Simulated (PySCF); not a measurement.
Match the calculated data to a structure.

All candidates are C7H11N.

| technique | computed result |
| --- | --- |
| NMR, other nuclei | isotropic shieldings of nuclei other than C and H, by class: -156 (1 N) ppm [GIAO PBE0/pcSseg-1] |
| Rotational structure | rotational constants A, B, C: 4.208, 1.652, 1.370 GHz [GFN2-xTB] |
| 13C NMR | chemical shifts (computed TMS as zero) by class: 152.4 (1 C), 77.6 (1 C), 33.6 (1 C), 31.7 (1 C), 29.2 (1 C), 22.8 (1 C), 7.8 (1 C) ppm [GIAO PBE0/pcSseg-1] |
| 1H NMR | chemical shifts (computed TMS as zero) by class: 7.81 (1 H), 7.15 (1 H), 3.67 (1 H), 2.06 (1 H), 2.00 (1 H), 1.73 (1 H), 1.69 (1 H), 1.39 (1 H), 1.22 (1 H), 0.83 (1 H), 0.44 (1 H) ppm [GIAO PBE0/pcSseg-1] |
| Dipole | 1.35 D [PBE0/pcSseg-1] |

The electronic properties come from PySCF, for the isolated species, density fitting. Levels stand in brackets. Geometry: GFN2-xTB, one conformer, isolated molecule. NMR values are class means; diastereotopic atoms form classes of their own.

**Question.** Which candidate is it?
A. `C=NC(=C)C/C=C/C`
B. `C=CC(=C)C(=C)CN`
C. `C=N[C@@H]1CC[C@@H]2C[C@@H]21`

**Answer.** C. It is `C=N[C@@H]1CC[C@@H]2C[C@@H]21`. Numbering: `[CH2:1]=[N:2][C@@H:3]1[CH2:4][CH2:5][C@@H:6]2[CH2:7][C@H:8]12`. Its formula, C7H11N, gives 3 degrees of unsaturation: 2 rings and 1 π bond in the structure found. 7 carbons fall into 7 classes; from least to most shielded: imine carbon [C1] (152.4 ppm), ring sp3 carbon bound to nitrogen [C3] (77.6 ppm), ring CH2 carbon [C4] (33.6 ppm), ring CH2 carbon [C5] (31.7 ppm), sp3 carbon at a ring junction [C8] (29.2 ppm), sp3 carbon at a ring junction [C6] (22.8 ppm), three-membered-ring carbon [C7] (7.8 ppm). Hydrogen classes from least to most shielded: 1 H on an imine carbon, C1 (7.81 ppm), 1 H on an imine carbon, C1 (7.15 ppm), 1 H on an sp3 carbon bound to nitrogen, C3 (3.67 ppm), 1 H on a ring CH2 carbon, C5 (2.06 ppm), 1 H on a ring CH2 carbon, C5 (2.00 ppm), 1 H on a ring CH2 carbon, C4 (1.73 ppm), 1 H on a ring CH2 carbon, C4 (1.69 ppm), 1 H on an sp3 carbon at a ring junction, C6 (1.39 ppm), 1 H on an sp3 carbon at a ring junction, C8 (1.22 ppm), 1 H on a three-membered-ring carbon, C7 (0.83 ppm), 1 H on a three-membered-ring carbon, C7 (0.44 ppm). The other shieldings belong to: -156 ppm, imine nitrogen [N2]. The optimised geometry has point group C1 and is an asymmetric top.

The others, at the same levels:
- `C=CC(=C)C(=C)CN` fails: its computed 13C shifts are 160.5 (1 C), 158.9 (1 C), 145.6 (1 C), 125.1 (1 C), 123.5 (1 C), 117.7 (1 C), 52.3 (1 C) ppm, 1H shifts are 6.65 (1 H), 5.76 (1 H), 5.69 (1 H), 5.56 (1 H), 5.35 (1 H), 5.30 (1 H), 5.22 (1 H), 3.77 (2 H), 0.71 (2 H) ppm and rotational constant A is 2.866 GHz (against 4.208 GHz).
- `C=NC(=C)C/C=C/C` fails: its computed 13C shifts are 166.7 (1 C), 152.3 (1 C), 137.3 (1 C), 134.7 (1 C), 94.4 (1 C), 44.0 (1 C), 22.0 (1 C) ppm, 1H shifts are 7.45 (1 H), 7.02 (1 H), 5.66 (1 H), 5.47 (1 H), 4.13 (1 H), 4.05 (1 H), 3.01 (2 H), 1.77 (3 H) ppm and rotational constant A is 3.343 GHz (against 4.208 GHz).

Each candidate is one conformer, not necessarily the lowest. The conformers computed, where there is a choice (atom-mapped SMILES and torsion angles):
- `[CH2:1]=[CH:2][C:3](=[CH2:4])[C:5](=[CH2:6])[CH2:7][NH2:8]`: C1–C2–C3–C4 172°, C2–C3–C5–C6 100°, C3–C5–C7–N8 -177°, H–N8–C7–C5 65°, H–N8–C7–C5 -177°
- `[CH2:1]=[N:2][C:3](=[CH2:4])[CH2:5]/[CH:6]=[CH:7]/[CH3:8]`: C1–N2–C3–C4 -57°, N2–C3–C5–C6 -78°, C3–C5–C6–C7 102°

The conformers of `C=N[C@@H]1CC[C@@H]2C[C@@H]21` aren't listed.

Timing: 3 timed runs behind this (PBE0/pcSseg-1 NMR shielding; inputs of 19 atoms) took 27 to 33 s of wall time each, on one thread of Arm Neoverse V1 or Arm Neoverse V2 (where recorded). Some hosts were shared with other jobs.
